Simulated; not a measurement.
Geometry optimisation, UKS PBE-D4/STO-3G.

Input file:

```yaml
crystal:
  periodic: [false, false, false]
  atoms:
    - { symbol: B, position_ang: [1.7709, -2.5742, 0.0283] }
    - { symbol: Si, position_ang: [1.7293, -0.7125, -0.6608] }
    - { symbol: C, position_ang: [-0.0284, 0.006, -0.6569] }
    - { symbol: Al, position_ang: [0.0885, 1.7621, -1.6076] }
    - { symbol: Si, position_ang: [-0.5664, 0.2466, 1.1038] }
    - { symbol: C, position_ang: [-2.3618, 0.7913, 1.1507] }
    - { symbol: H, position_ang: [2.7565, -3.1406, 0.0781] }
    - { symbol: H, position_ang: [0.747, -3.0052, 0.3611] }
    - { symbol: H, position_ang: [2.6246, 0.1389, 0.209] }
    - { symbol: H, position_ang: [2.2404, -0.7284, -2.0174] }
    - { symbol: H, position_ang: [-0.696, -0.6924, -1.1398] }
    - { symbol: H, position_ang: [1.3946, 2.3257, -2.2009] }
    - { symbol: H, position_ang: [-1.3874, 2.6135, -1.7618] }
    - { symbol: H, position_ang: [0.2327, 1.2914, 1.7918] }
    - { symbol: H, position_ang: [-0.4385, -1.0258, 1.8641] }
    - { symbol: H, position_ang: [-2.6935, 0.9019, 2.2226] }
    - { symbol: H, position_ang: [-2.4632, 1.7823, 0.6414] }
    - { symbol: H, position_ang: [-2.9871, 0.0309, 0.6461] }
magnetization:
  spin_polarized: true
basis:
  gaussian: { orbitals: STO-3G }
hamiltonian:
  xc: pbe
  dispersion: d4
relax:
  f_tol: 0.02
  max_steps: 40
```

Run as:

```bash
$ dft run input.yaml --threads 1 --pin off --max-ram 2048MiB --backend cpu --events-out ev --progress --plain --runs-dir out
```

Q: Where does it end, and by what steps?

A: The run ended unconverged. The force dipped under the threshold on the way, but the program's further checks kept it going. Limits of this set-up: minimal basis. After 39 steps the energy has fallen by 0.760 eV; H13 moved furthest, 1.53 Å.

```tsv
step	energy less start (eV)	largest force component (eV/Å)	accepted
0	0.0000	2.761	yes
2	-0.6621	0.443	yes
4	-0.6824	0.251	yes
6	-0.7000	0.269	yes
8	-0.7141	0.183	yes
10	-0.7236	0.218	yes
12	-0.7288	0.098	yes
14	-0.7362	0.089	yes
16	-0.7402	0.098	yes
18	-0.7420	0.087	yes
20	-0.7446	0.028	yes
22	-0.7351	0.210	no
24	-0.7443	0.171	no
26	-0.7466	0.059	yes
28	-0.7477	0.105	yes
30	-0.7486	0.347	no
32	-0.7536	0.085	yes
34	-0.7556	0.041	yes
36	-0.7581	0.181	yes
38	-0.7599	0.036	yes
39	-0.7605	0.039	yes
```

```xyz
18
Properties=species:S:1:pos:R:3
B 1.772 -2.496 0.003
Si 1.715 -0.726 -0.831
C -0.044 -0.028 -0.663
Al -0.130 1.642 -1.597
Si -0.534 0.138 1.145
C -2.196 1.013 1.306
H 2.184 -2.667 1.098
H 1.333 -3.445 -0.551
H 2.653 0.214 -0.230
H 2.055 -0.803 -2.251
H -0.726 -0.756 -1.136
H 0.579 2.844 -1.014
H -0.882 1.733 -2.907
H 0.468 0.912 1.866
H -0.632 -1.168 1.788
H -2.507 1.089 2.361
H -2.155 2.040 0.902
H -2.991 0.474 0.764
```

The run took 2.3 min on 1 thread of Intel(R) Xeon(R) 6975P-C (Granite Rapids), on a shared host, peak memory 0.21 GiB.
